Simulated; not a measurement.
Results of a calculation; reference values are marked as such.
All-electron atom: the protactinium ion Pa27+ in [Kr] 4d10 4f14 5s2 5p2. Level of theory: Dirac Kohn-Sham, exchange-only PBE, spin-unpolarised, spherical densities, finite nucleus; open shells fill j = l - 1/2 first; Fermi nuclear charge, rms radius 5.6995 fm (a radial shooting solver on a logarithmic mesh with Libxc functionals).

Normalised radial functions P(r) = r R(r) (large component), r in bohr:

```
   r/bohr * 4f7/2 (the largest magnitude, 1.75, reaches the edge; | marks zero)
 0.001063 *
 0.001384 *
 0.001802 *
 0.002346 *
 0.003055 *
 0.003946 *
 0.005138 *
  0.00669 *
 0.008711 *
  0.01134 *
  0.01477 *
  0.01923 *
  0.02484 *
  0.03235 |*
  0.04212 |*
  0.05485 |  *
  0.07142 |      *
    0.093 |            *
   0.1211 |                      *
   0.1564 |                                  *
   0.2037 |                                              *
   0.2652 |                                                      *
   0.3454 |                                                    *
   0.4497 |                                        *
   0.5856 |                        *
   0.7625 |          *
    0.985 |  *
    1.283 |*
     1.67 *
    2.175 *
```

4f7/2: eigenvalue -1017.4 eV, 0 radial nodes, <r> = 0.353 bohr, 90 % of the charge inside 0.542 bohr.

Time and hardware: the calculation behind this needed 0.14 s of wall time on one thread (processor not recorded).
